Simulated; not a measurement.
The numbers below are computed, except where a source is named.
Species: Np III. Configuration: [Xe] 4f14 5d10 5f5 6s1.5 6p6 6f0.5 (fractional occupations, a model configuration).

Level of theory: Dirac Kohn-Sham, PBEsol, spin-unpolarised, spherical densities, point nucleus; open shells are shared between the two j in proportion to 2j + 1 (a radial shooting solver on a logarithmic mesh with Libxc functionals).

Energy parts (eV):
| part | energy |
|---|---|
| total | -785611.53 |
| kinetic | 970023.90 |
| electron-nucleus | -2033790.56 |
| Hartree | 291243.78 |
| exchange-correlation | -13088.65 |

Orbitals (lengths in bohr, moments of r in powers of bohr; <r^-3> diverges for s and p1/2; r(max) is where P^2 peaks):
orbital      occ.  eigenvalue (eV)    r(max)      <r^2>      <r>  <r^-3>
1s1/2           2        -118914.9  0.007953  0.0002535  0.01342       -
2s1/2           2        -22310.69   0.04772   0.003729  0.05556       -
2p1/2           2        -21516.53   0.03397   0.002565  0.04494       -
2p3/2           4        -17476.36   0.04304   0.003730  0.05531   36740
3s1/2           2        -5661.683    0.1348    0.02414   0.1448       -
3p1/2           2        -5301.832    0.1247    0.02167   0.1359       -
3p3/2           4        -4368.246    0.1427    0.02779   0.1546    9153
3d3/2           4        -3802.885    0.1096    0.02082   0.1332    1631
3d5/2           6        -3614.679    0.1144    0.02244   0.1387    1247
4s1/2           2        -1461.988    0.2999     0.1118   0.3144       -
4p1/2           2        -1299.617    0.2958     0.1114   0.3126       -
4p3/2           4        -1054.801    0.3306     0.1387   0.3495    2428
4d3/2           4        -797.5611    0.3182     0.1377   0.3457   406.9
4d5/2           6        -752.7139    0.3282     0.1464   0.3567   302.7
4f5/2           6        -414.3375    0.2783     0.1392   0.3449   75.19
4f7/2           8        -402.5408    0.2827     0.1435   0.3503   70.27
5s1/2           2        -337.2998    0.6214     0.4775   0.6534       -
5p1/2           2        -273.8112    0.6389     0.5182   0.6792       -
5p3/2           4        -215.0422    0.7112     0.6466   0.7589   580.2
5d3/2           4        -122.4838    0.7671     0.8181   0.8485   80.47
5d5/2           6        -113.7801    0.7908     0.8738   0.8769   58.93
5f5/2     2.14286         -18.5649     1.019      2.362    1.387   6.385
5f7/2     2.85714         -17.6216     1.040      2.509    1.427   5.780
6s1/2         1.5         -63.9609     1.324      2.330    1.445       -
6p1/2           2         -45.6463     1.445      2.915    1.612       -
6p3/2           4         -36.1001     1.642      3.801    1.841   90.55
6f5/2    0.214286          -5.4168     6.161      49.29    6.659  0.1725
6f7/2    0.285714          -5.3906     6.209      49.96    6.706  0.1716

The highest occupied level is 6f7/2 at -5.391 eV. The density falls to 0.001 e/bohr^3 at r = 3.80 bohr.

Time and hardware: the run behind this took 0.26 s (wall time) on one thread (processor not recorded).
